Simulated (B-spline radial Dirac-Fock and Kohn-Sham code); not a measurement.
These are calculated numbers from a B-spline atomic structure program; the model is Dirac-Fock ΔSCF + Breit + QED. Correlation and solid-state effects are left out.

Question: An atom or ion in its tabulated ground configuration has these computed binding energies (the last is its least bound level). Which is it?

```
level  binding energy (eV)
    K             122973.2
   L1              24281.4
   M3               5705.7
   N2               2471.9
   N3               2199.3
   N4               1923.7
 N6,7               1507.0
```

Answer: Pu³⁵⁺: Z = 94 with 59 electrons, [Kr] 4d10 4f13. The hydrogen-like estimate √(E/Ry) = 95.1 for the K level lies 1.1 above Z (screening lowers it, relativity raises it); the outermost level, at 1507.0 eV, points to the charge.

Question: Identify the element and charge state from the binding energies below (tabulated ground configuration; the least bound level is included).

```
level  binding energy (eV)
   L1              12353.8
   L2              11801.6
   M1               3381.8
   M2               3139.0
   M3               2864.2
   M4               2460.1
 N6,7                629.4
```

Answer: Ta²²⁺: Z = 73 with 51 electrons, [Kr] 4d10 4f5.

Question: An atom or ion in its tabulated ground configuration has these computed binding energies (the last is its least bound level). Which is it?

```
level  binding energy (eV)
   1s              41564.5
   2s               7640.9
2p1/2               7258.1
   3s               2453.1
3p1/2               2292.6
3p3/2               2199.8
3d5/2               1908.2
```

Answer: Ce³⁰⁺: Z = 58 with 28 electrons, [Ar] 3d10. The hydrogen-like estimate √(E/Ry) = 55.3 for the K level lies 2.7 below Z (screening lowers it, relativity raises it); the outermost level, at 1908.2 eV, points to the charge.

Question: An atom or ion in its tabulated ground configuration has these computed binding energies (the last is its least bound level). Which is it?

```csv
level,binding energy (eV)
L1,17495.2
L2,16784.4
M4,2910.8
N1,1053.1
N3,765.8
N5,511.3
"P2,3",9.84
```

Answer: At: Z = 85 with 85 electrons, [Xe] 4f14 5d10 6s2 6p5.

Question: An atom or ion in its tabulated ground configuration has these computed binding energies (the last is its least bound level). Which is it?

```tsv
level	binding energy (eV)
K	93355.7
L2	16498.8
N1	1247.4
N2	1110.8
N4	750.3
O2	363.9
O4,5	254.3
```

Answer: Po¹³⁺: Z = 84 with 71 electrons, [Xe] 4f14 5d3. The hydrogen-like estimate √(E/Ry) = 82.8 for the K level lies 1.2 below Z (screening lowers it, relativity raises it); the outermost level, at 254.3 eV, points to the charge.
